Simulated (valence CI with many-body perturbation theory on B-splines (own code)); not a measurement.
E1 line list for Lv³⁵⁺

Level of theory: configuration interaction combined with many-body perturbation theory (CI+MBPT): three valence electrons over a frozen Dirac-Fock core [Xe] 4f14 5d10, a basis of 8 s, 8 p, 9 d, 9 f, 6 g, 3 h, 2 i functions for each j, with the one-electron correlation potential Σ1 (screened to all orders), the two-electron term Σ2, the three-electron term Σ3, Breit, model QED; selected single and double excitations, second order for the rest (own B-spline code, finite nucleus).

No measured spectrum was set against this ion. As an estimate, large intervals hold to a few tenths of a per cent, small ones and those within an open d or f shell to about a per cent. The start configuration was taken from a lighter ion of the sequence.

Lines 101 to 150 of 195 in falling wavelength, among levels below 437250 cm⁻¹, chosen from the strongest by gf and those to the six lowest levels. Wavelengths and rates use the calculated energies. Electric multipoles are in the length gauge, E1 and E2 with the static RPA response of the core. Weak lines are less certain than strong ones. Lines between different terms over intervals too small for the method are left out, as are lines whose strength nearly cancels. The highest levels of a list are the least certain.

Levels are named by their leading jj configuration (3d3/2^4 stands for four electrons in 3d with j = 3/2), which in mixed levels can hold well under half, so a name can repeat and another be missing. Letters in brackets count levels of one name in rising energy.

```
λ vac (nm)                        Upper                       Lower   A (s⁻¹)  S (a.u.) with core polarisation  S without
     48.74          (5f7/2^2 6s) J=13/2  (5f5/2 5f7/2^2) J=11/2 [a]  1.30e+05                         1.04e-04   1.51e-04
     48.70          (5f7/2^2 6s) J=11/2   (5f5/2 5f7/2^2) J=9/2 [b]  4.92e+04                         3.36e-05   4.97e-05
     48.59  (5f5/2 5f7/2 6s) J=11/2 [a]   (5f5/2^2 5f7/2) J=9/2 [a]  1.31e+04                         8.89e-06   1.23e-05
     48.39           (5f7/2^2 6s) J=5/2   (5f5/2 5f7/2^2) J=3/2 [b]  4.45e+04                         1.49e-05   2.22e-05
     48.19   (5f5/2 5f7/2 6s) J=9/2 [b]   (5f5/2^2 5f7/2) J=7/2 [a]  1.84e+04                         1.02e-05   1.61e-05
     48.15   (5f5/2 5f7/2 6s) J=3/2 [a]   (5f5/2^2 5f7/2) J=3/2 [b]  2.21e+05                         4.88e-05   7.14e-05
     48.14   (5f5/2 5f7/2 6s) J=5/2 [b]   (5f5/2^2 5f7/2) J=3/2 [b]  2.68e+05                         8.86e-05   1.33e-04
     48.12   (5f5/2 5f7/2 6s) J=3/2 [a]       (5f5/2^2 5f7/2) J=1/2  4.02e+04                         8.85e-06   1.32e-05
     48.05   (5f5/2 5f7/2 6s) J=5/2 [a]   (5f5/2^2 5f7/2) J=7/2 [a]  5.96e+05                         1.96e-04   2.93e-04
     47.99   (5f5/2 5f7/2 6s) J=9/2 [a]   (5f5/2^2 5f7/2) J=9/2 [a]  1.98e+01                         1.08e-08   3.70e-08
     47.97   (5f5/2 5f7/2 6s) J=3/2 [a]   (5f5/2^2 5f7/2) J=5/2 [b]  5.68e+05                         1.24e-04   1.83e-04
     47.96   (5f5/2 5f7/2 6s) J=5/2 [b]   (5f5/2^2 5f7/2) J=5/2 [b]  3.41e+05                         1.11e-04   1.68e-04
     47.83           (5f5/2^2 6s) J=5/2             (5f5/2^3) J=3/2  1.34e+06                         4.34e-04   6.55e-04
     47.61   (5f5/2 5f7/2 6s) J=5/2 [a]   (5f5/2^2 5f7/2) J=3/2 [a]  9.18e+04                         2.93e-05   4.33e-05
     47.60  (5f5/2 5f7/2 6s) J=11/2 [b]  (5f5/2^2 5f7/2) J=11/2 [b]  7.63e+05                         4.87e-04   7.22e-04
     47.46   (5f5/2 5f7/2 6s) J=5/2 [a]   (5f5/2^2 5f7/2) J=5/2 [a]  9.79e+04                         3.10e-05   4.49e-05
     47.30           (5f5/2^2 6s) J=7/2             (5f5/2^3) J=9/2  4.10e+04                         1.71e-05   2.54e-05
     47.24   (5f5/2 5f7/2 6s) J=7/2 [a]   (5f5/2^2 5f7/2) J=9/2 [a]  7.45e+04                         3.10e-05   4.68e-05
     46.94   (5f5/2 5f7/2 6s) J=7/2 [b]   (5f5/2^2 5f7/2) J=7/2 [a]  8.64e+04                         3.53e-05   5.39e-05
     46.90           (5f7/2^2 6s) J=9/2   (5f5/2 5f7/2^2) J=9/2 [a]  3.23e+05                         1.65e-04   2.45e-04
     46.86      (5f5/2 5f7/2 6s) J=13/2      (5f5/2^2 5f7/2) J=15/2  6.65e+04                         4.73e-05   6.84e-05
     46.37   (5f5/2 5f7/2 6s) J=7/2 [b]   (5f5/2^2 5f7/2) J=5/2 [a]  1.48e+05                         5.84e-05   8.76e-05
     45.71           (5f7/2^2 6s) J=9/2   (5f5/2^2 5f7/2) J=7/2 [c]  1.96e+04                         9.24e-06   1.32e-05
     45.71          (5f7/2^2 6s) J=11/2  (5f5/2 5f7/2^2) J=11/2 [a]  3.48e+05                         1.97e-04   2.99e-04
     45.37   (5f5/2 5f7/2 6s) J=9/2 [b]   (5f5/2^2 5f7/2) J=9/2 [a]  1.96e+05                         9.02e-05   1.34e-04
     45.22   (5f5/2 5f7/2 6s) J=3/2 [b]   (5f5/2^2 5f7/2) J=3/2 [b]  3.44e+05                         6.28e-05   9.37e-05
     45.12  (5f5/2 5f7/2 6s) J=11/2 [a]  (5f5/2^2 5f7/2) J=11/2 [a]  7.65e+04                         4.16e-05   6.19e-05
     45.06   (5f5/2 5f7/2 6s) J=3/2 [b]   (5f5/2^2 5f7/2) J=5/2 [b]  4.82e+05                         8.71e-05   1.31e-04
     45.04           (5f5/2^2 6s) J=9/2             (5f5/2^3) J=9/2  1.70e+05                         7.67e-05   1.15e-04
     44.93           (5f7/2^2 6s) J=5/2   (5f5/2 5f7/2^2) J=5/2 [a]  9.07e+05                         2.44e-04   3.65e-04
     44.60   (5f5/2 5f7/2 6s) J=9/2 [a]  (5f5/2^2 5f7/2) J=11/2 [a]  1.12e+05                         4.89e-05   7.24e-05
     44.41           (5f7/2^2 6s) J=7/2   (5f5/2 5f7/2^2) J=9/2 [a]  5.39e+05                         1.86e-04   2.82e-04
     44.27   (5f5/2 5f7/2 6s) J=7/2 [b]   (5f5/2^2 5f7/2) J=9/2 [a]  4.64e+05                         1.59e-04   2.39e-04
     44.23          (5f7/2^2 6s) J=13/2  (5f5/2 5f7/2^2) J=13/2 [a]  1.50e+05                         8.96e-05   1.34e-04
     43.83      (5f5/2 5f7/2 6s) J=13/2      (5f5/2^2 5f7/2) J=13/2  2.03e+05                         1.18e-04   1.74e-04
     43.59   (5f5/2 5f7/2 6s) J=5/2 [b]   (5f5/2^2 5f7/2) J=7/2 [a]  2.51e+05                         6.16e-05   9.14e-05
     43.33       (5f5/2 5f7/2 6s) J=1/2   (5f5/2^2 5f7/2) J=3/2 [b]  2.25e+06                         1.81e-04   2.72e-04
     43.30       (5f5/2 5f7/2 6s) J=1/2       (5f5/2^2 5f7/2) J=1/2  4.33e+05                         3.47e-05   5.18e-05
     43.23   (5f5/2 5f7/2 6s) J=5/2 [b]   (5f5/2^2 5f7/2) J=3/2 [a]  8.95e+05                         2.14e-04   3.17e-04
     43.12   (5f5/2 5f7/2 6s) J=3/2 [a]   (5f5/2^2 5f7/2) J=5/2 [a]  2.01e+04                         3.18e-06   4.62e-06
     43.10   (5f5/2 5f7/2 6s) J=5/2 [b]   (5f5/2^2 5f7/2) J=5/2 [a]  2.41e+04                         5.73e-06   8.57e-06
     43.01           (5f7/2^2 6s) J=5/2   (5f5/2 5f7/2^2) J=3/2 [a]  8.75e+05                         2.06e-04   3.04e-04
     42.47  (5f5/2 5f7/2 6s) J=11/2 [b]      (5f5/2^2 5f7/2) J=13/2  4.06e+05                         1.84e-04   2.78e-04
     42.33   (5f5/2 5f7/2 6s) J=9/2 [b]  (5f5/2^2 5f7/2) J=11/2 [a]  5.79e+03                         2.17e-06   3.35e-06
     41.72          (5f7/2^2 6s) J=11/2  (5f5/2 5f7/2^2) J=13/2 [a]  4.55e+05                         1.96e-04   2.92e-04
     40.86   (5f5/2 5f7/2 6s) J=3/2 [b]   (5f5/2^2 5f7/2) J=3/2 [a]  1.66e+06                         2.23e-04   3.33e-04
     40.75   (5f5/2 5f7/2 6s) J=3/2 [b]   (5f5/2^2 5f7/2) J=5/2 [a]  7.19e+04                         9.61e-06   1.34e-05
     40.47  (5f5/2 5f7/2 6s) J=11/2 [b]   (5f5/2^2 5f7/2) J=9/2 [a]  2.19e+04                         8.59e-06   1.43e-05
     39.31       (5f5/2 5f7/2 6s) J=1/2   (5f5/2^2 5f7/2) J=3/2 [a]  9.28e+05                         5.57e-05   8.58e-05
     39.28           (5f5/2^2 6s) J=1/2             (5f5/2^3) J=3/2  1.27e+05                         7.61e-06   1.03e-05
```

Run time: the calculation behind this took 2.7 min of wall time on one thread of Arm Neoverse V1. The host was shared with other jobs.
